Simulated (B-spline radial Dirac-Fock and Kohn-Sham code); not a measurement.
**X-ray form factors of astatine in several charge states**

The computed values come from a radial finite-basis atomic code: Dirac-Fock orbitals of the configuration average with a finite nucleus.

Configurations: At⁶²⁺ [Ar] 3d5; At⁶³⁺ [Ar] 3d4; At⁶⁴⁺ [Ar] 3d3; At⁶⁸⁺ [Ne] 3s2 3p5. The first column is f₀ of At⁶²⁺, the others are differences from it.

| s (Å⁻¹) | At⁶²⁺ | Δ At⁶³⁺ | Δ At⁶⁴⁺ | Δ At⁶⁸⁺ |
| --- | --- | --- | --- | --- |
| 0 | 23.000 | -1.000 | -2.000 | -6.000 |
| 0.05 | 22.993 | -1.000 | -1.999 | -5.997 |
| 0.1 | 22.972 | -0.998 | -1.996 | -5.988 |
| 0.15 | 22.936 | -0.996 | -1.991 | -5.974 |
| 0.2 | 22.887 | -0.992 | -1.984 | -5.953 |
| 0.25 | 22.823 | -0.988 | -1.975 | -5.927 |
| 0.3 | 22.746 | -0.982 | -1.965 | -5.896 |
| 0.35 | 22.655 | -0.976 | -1.952 | -5.859 |
| 0.4 | 22.551 | -0.969 | -1.938 | -5.816 |
| 0.45 | 22.434 | -0.960 | -1.922 | -5.768 |
| 0.5 | 22.304 | -0.951 | -1.904 | -5.715 |
| 0.6 | 22.007 | -0.931 | -1.863 | -5.594 |
| 0.7 | 21.663 | -0.907 | -1.816 | -5.454 |
| 0.8 | 21.277 | -0.880 | -1.763 | -5.297 |
| 0.9 | 20.850 | -0.851 | -1.705 | -5.124 |
| 1 | 20.389 | -0.819 | -1.642 | -4.938 |
| 1.1 | 19.896 | -0.785 | -1.576 | -4.740 |
| 1.2 | 19.376 | -0.750 | -1.506 | -4.532 |
| 1.4 | 18.274 | -0.676 | -1.359 | -4.094 |
| 1.6 | 17.118 | -0.600 | -1.208 | -3.640 |
